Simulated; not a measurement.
Reactions of CH$_{3}$BBrN (`BrB1CN1`).

Computed with an electronic-structure code on PBE0-D4/def2-TZVP structures; ΔE is electronic, products minus reactants. CCSD(T)/CBS adds triple-zeta CCSD(T) − MP2 to the extrapolated MP2 energy (def2 sets, frozen cores). This one scheme is used for every species. Functionals use def2-TZVPP. Elements past krypton have def2 core potentials. For Br, In outer-core shells are correlated without core-valence functions, which leaves a few kJ/mol of doubt a bond. Scalar relativity is left out up to krypton. One conformer a species, not always the lowest.

```csv
reaction,revPBE-D4 (kJ/mol),r2SCAN-D4 (kJ/mol),ωB97M-V (kJ/mol),PBE-D4 (kJ/mol)
`BrB1CN1` + `CB(Cl)Cl` → `ClB(Cl)B1CN1` + `CBr`,128,139,140,129
`BrB1CN1` + `[InH3]` → `[InH2][B]1CN1` + HBr,57,60,58,55
`BrB1CN1` + SiH₄ → `[SiH3]B1CN1` + HBr,65,70,72,64
`BrB1CN1` + `[F][ZnH]` → `B1CN1` + `[F][Zn][Br]`,-43,-53,-58,-45
```

Problem. Give the CCSD(T)/CBS values in the same order. (Estimate.)

Solution. The program gave: 139, 53, 71, -68 kJ/mol.

Largest T1 diagnostic: 0.018, for `[F][ZnH]`.

Wall times of runs on species here: PBE0-D4/def2-TZVP vibrational analysis (12 runs), 3.5 s to 2.6 min each. They ran on 2 to 4 threads of various AMD EPYC, Arm Neoverse and Intel Xeon processors (where recorded). Some shared hosts; development build.
